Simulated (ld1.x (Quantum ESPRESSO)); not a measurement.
# Pseudopotential generation for Fm: TM, BLYP, scalar-relativistic.

- Element: fermium (Fm)
- Generator: ld1.x (Quantum ESPRESSO) 7.5
- Type: norm-conserving Troullier–Martins (Kleinman–Bylander form)
- Functional: BLYP
- Relativity: scalar-relativistic
- Frozen core: [Xe] 4f14 5d10 5f11
- Valence charge: 11
- Reference configuration: 6s2 6p6 6d1 7s1 7p0 (charge +1)
- Partial waves: 6s (bound): rc 1.85 bohr; 6d (bound): rc 2.10 bohr; 6p (bound): rc 2.70 bohr
- Local potential: the p channel
- Core correction: Bessel-smoothed model core inside 1.10 bohr

Occupied shells without a wave of their own: 7s. They enter only through the test configuration that unscreens the potential, and ld1.x also counts them in the model core charge.

All-electron outer shells of the reference configuration (BLYP, scalar-relativistic, ld1.x):

```
shell  level (eV)  outermost node (bohr)  outermost maximum (bohr)
   6s      -70.86                   0.66                      1.13
   6p      -34.71                   0.76                      1.38
   5f      -16.19                   0.37                      0.82
   7s      -10.52                   1.48                      2.91
   6d       -7.55                   0.90                      2.11
   7p       -5.61                   1.91                      4.08
```

Question: Does this generation succeed?

Answer: No. ld1.x (Quantum ESPRESSO) 7.5 stopped with "run_pseudo: Errors in PS-KS equation": the pseudo-atom solver did not find the valence states with the expected number of nodes, which is the usual sign of a ghost state. Before that it printed "Warning: n=1, l=0 expected 0 nodes, found 1".

The run behind this lasted 0.63 s of wall time on one thread (processor not recorded).
